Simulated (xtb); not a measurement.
xtb input (GFN2-xTB):

```bash
xtb mol.xyz --gfn 2 --ohess tight --chrg -1 --uhf 0
```
mol.xyz:
```
8

C      0.48662665     1.17097490    -0.15217554
C     -0.89536522     0.80689222     0.08140825
C     -0.94791480    -0.64527654     0.18904681
N      0.31907920    -1.17274739     0.03164412
N      1.06648150    -0.05448417    -0.14904532
H     -1.74283667     1.44198456     0.12609954
H     -1.75850857    -1.22008522     0.33277771
H      2.04408079    -0.22192684    -0.22256334
```

Output:

```
           -------------------------------------------------
          |                Calculation Setup                |
           -------------------------------------------------

           -------------------------------------------------
          |                 G F N 2 - x T B                 |
           -------------------------------------------------

        Reference                      10.1021/acs.jctc.8b01176
      * Hamiltonian:
        H0-scaling (s, p, d)           1.850000    2.230000    2.230000
        zeta-weighting                 0.500000
      * Dispersion:
        s8                             2.700000
        a1                             0.520000
        a2                             5.000000
        s9                             5.000000
      * Repulsion:
        kExp                           1.500000    1.000000
        rExp                           1.000000
      * Coulomb:
        alpha                          2.000000
        third order                    shell-resolved
        anisotropic                    true
        a3                             3.000000
        a5                             4.000000
        cn-shift                       1.200000
        cn-exp                         4.000000
        max-rad                        5.000000

          ...................................................
          :                      SETUP                      :
          :.................................................:
          :  # basis functions                  23          :
          :  # atomic orbitals                  23          :
          :  # shells                           13          :
          :  # electrons                        26          :
          :  max. iterations                   250          :
          :  Hamiltonian                  GFN2-xTB          :
          :  restarted?                      false          :
          :  GBSA solvation                  false          :
          :  PC potential                    false          :
          :  electronic temp.          300.0000000     K    :
          :  accuracy                    1.0000000          :
          :  -> integral cutoff          0.2500000E+02      :
          :  -> integral neglect         0.1000000E-07      :
          :  -> SCF convergence          0.1000000E-05 Eh   :
          :  -> wf. convergence          0.1000000E-03 e    :
          :  Broyden damping             0.4000000          :
          :  net charge                         -1          :
          :  unpaired electrons                  0          :
          ...................................................

 iter      E             dE          RMSdq      gap      omega  full diag
   1    -13.9880034 -0.139880E+02  0.459E+00    4.24       0.0  T
   2    -14.0302046 -0.422012E-01  0.405E+00    2.67       1.0  T
   3    -14.0470744 -0.168698E-01  0.230E+00    3.33       1.0  T
   4    -14.0464284  0.646035E-03  0.600E-01    3.27       1.0  T
   5    -14.0476632 -0.123480E-02  0.179E-01    3.40       1.0  T
   6    -14.0477146 -0.514515E-04  0.112E-01    3.40       1.0  T
[...]
rotational constants/cm⁻¹ :        0.3323364E+00   0.3289100E+00   0.1653072E+00

 * 7 selected distances

     #   Z          #   Z                                           value/Å
     2   6 C        3   6 C                                       1.3932449 (max)
     3   6 C        4   7 N                                       1.3301359
     1   6 C        5   7 N                                       1.3660777
Molecule has the following symmetry elements: (sigma)
It seems to be the Cs point group
     4   7 N        5   7 N                                       1.3749374
     2   6 C        6   1 H                                       1.0893923
     3   6 C        7   1 H                                       1.0871937
     5   7 N        8   1 H                                       1.0121013 (min)

 * 5 distinct bonds (by element types)

   Z      Z             #   av. dist./Å        max./Å        min./Å
   1 H    6 C           2     1.0882930     1.0893923     1.0871937
   6 C    6 C           1     1.3932449     1.3932449     1.3932449
   1 H    7 N           1     1.0121013     1.0121013     1.0121013
   6 C    7 N           2     1.3481068     1.3660777     1.3301359
   7 N    7 N           1     1.3749374     1.3749374     1.3749374

           -------------------------------------------------
          |               Frequency Printout                |
           -------------------------------------------------
 projected vibrational frequencies (cm⁻¹)
eigval :       -0.00    -0.00    -0.00    -0.00     0.00     0.00
eigval :      517.60   596.20   644.98   783.57   829.77   862.76
eigval :      887.20  1029.24  1059.76  1109.04  1161.65  1241.79
eigval :     1304.72  1386.25  1485.45  2927.14  2965.49  3358.30
 reduced masses (amu)
   1: 11.70   2: 10.95   3: 12.01   4: 12.47   5: 12.16   6: 11.13   7:  9.73   8: 10.89
   9:  6.01  10:  2.73  11:  3.11  12: 11.73  13: 11.39  14: 10.05  15:  4.42  16:  9.14
  17:  6.88  18:  9.68  19:  8.23  20: 10.22  21: 11.09  22:  1.77  23:  1.89  24:  1.81
 IR intensities (km·mol⁻¹)
   1:  3.50   2: 10.94   3:  2.46   4:  6.64   5: 12.54   6:  9.47   7:  7.16   8:  0.07
   9: 44.96  10:  0.24  11:  0.54  12:  5.74  13: 15.18  14: 29.13  15: 20.62  16: 43.56
  17: 28.98  18:  1.29  19:  5.48  20:  8.67  21:115.26  22:287.92  23:388.08  24: 81.86
 Raman intensities (Ä⁴*amu⁻¹)
   1:  0.00   2:  0.00   3:  0.00   4:  0.00   5:  0.00   6:  0.00   7:  0.00   8:  0.00
   9:  0.00  10:  0.00  11:  0.00  12:  0.00  13:  0.00  14:  0.00  15:  0.00  16:  0.00
  17:  0.00  18:  0.00  19:  0.00  20:  0.00  21:  0.00  22:  0.00  23:  0.00  24:  0.00
 output can be read by thermo (or use thermo option).
 writing <g98.out> molden fake output.
 recommended (thermochemical) frequency scaling factor: 1.0
           -------------------------------------------------
          |             Thermodynamic Functions             |
           -------------------------------------------------

cs  symmetry found (for desy threshold:  0.10E+00) used in thermo

          ...................................................
          :                      SETUP                      :
          :.................................................:
          :  # frequencies                          18      :
          :  # imaginary freq.                       0      :
          :  linear?                             false      :
          :  only rotor calc.                    false      :
          :  symmetry                               cs      :
          :  rotational number                       1      :
          :  scaling factor                  1.0000000      :
          :  rotor cutoff                   50.0000000 cm⁻¹ :
          :  imag. cutoff                  -20.0000000 cm⁻¹ :
          :.................................................:

    mode    ω/cm⁻¹     T·S(HO)/kcal·mol⁻¹    T·S(FR)/kcal·mol⁻¹   T·S(vib)
   ------------------------------------------------------------------------
   ------------------------------------------------------------------------

   temp. (K)  partition function   enthalpy   heat capacity  entropy
                                   cal/mol     cal/K/mol   cal/K/mol   J/K/mol
 298.15  VIB   1.33                  581.425      7.222      2.523
         ROT  0.393E+05              888.752      2.981     24.006
         INT  0.525E+05             1470.177     10.203     26.529
         TR   0.531E+27             1481.254      4.968     38.510
         TOT                        2951.4313    15.1712    65.0386   272.1215
Note: The following floating-point exceptions are signalling: IEEE_UNDERFLOW_FLAG IEEE_DENORMAL
normal termination of xtb

       T/K    H(0)-H(T)+PV         H(T)/Eh          T*S/Eh         G(T)/Eh
   ------------------------------------------------------------------------
    298.15    0.470341E-02    0.597233E-01    0.309019E-01    0.288213E-01
   ------------------------------------------------------------------------

         :::::::::::::::::::::::::::::::::::::::::::::::::::::
         ::                  THERMODYNAMIC                  ::
         :::::::::::::::::::::::::::::::::::::::::::::::::::::
         :: total free energy         -13.858947549523 Eh   ::
         ::.................................................::
         :: total energy              -13.887768880750 Eh   ::
         :: zero point energy           0.055019860608 Eh   ::
         :: G(RRHO) w/o ZPVE           -0.026198529382 Eh   ::
         :: G(RRHO) contrib.            0.028821331227 Eh   ::
         :::::::::::::::::::::::::::::::::::::::::::::::::::::

optimized geometry written to: xtbopt.xyz

           -------------------------------------------------
          | TOTAL ENERGY              -13.887768880750 Eh   |
          | TOTAL ENTHALPY            -13.828045614945 Eh   |
          | TOTAL FREE ENERGY         -13.858947549523 Eh   |
          | GRADIENT NORM               0.000079073411 Eh/α |
          | HOMO-LUMO GAP               3.596686772519 eV   |
           -------------------------------------------------

------------------------------------------------------------------------
------------------------------------------------------------------------
 total:
 SCF:
 ANC optimizer:
 analytical hessian:
```
